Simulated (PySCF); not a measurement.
Finite-field polarisability of Xe²⁺ (xenon, charge +2)

[Kr] 4d10 5s2 5p4, high-spin 3P determinant. Calculation: PySCF 2.14, in aug-cc-pVQZ-PP with ECP28MDF (7s7p5d3f2g, 92 functions); a scalar-relativistic core potential. Frozen: 4s2 4p6 4d10. Energy changes in a uniform field (μhartree):

```tsv
axis	F (au)	HF	MP2	CCSD	CCSD(T)
x	0.0039	-97.547	-97.484	-97.393	-97.464
x	0.0078	-390.224	-389.977	-389.610	-389.897
y	0.004	-101.912	-102.399	-102.170	-102.324
y	0.008	-407.723	-409.673	-408.756	-409.371
```

By symmetry the remaining axis equals x.

Derive α along x at CCSD(T) from the two fields.

With ΔE = −αF²/2 − γF⁴/24, α = −(16 ΔE(F) − ΔE(2F))/(6F²) = 12.82 bohr³.

And the mean polarisability at each level?

The components xx, yy, zz at CCSD(T) are 12.82, 12.79, 12.82, the third axis being equal by symmetry to one of the two computed. Means: HF 12.80, MP2 12.81, CCSD 12.79, CCSD(T) 12.81 bohr³.
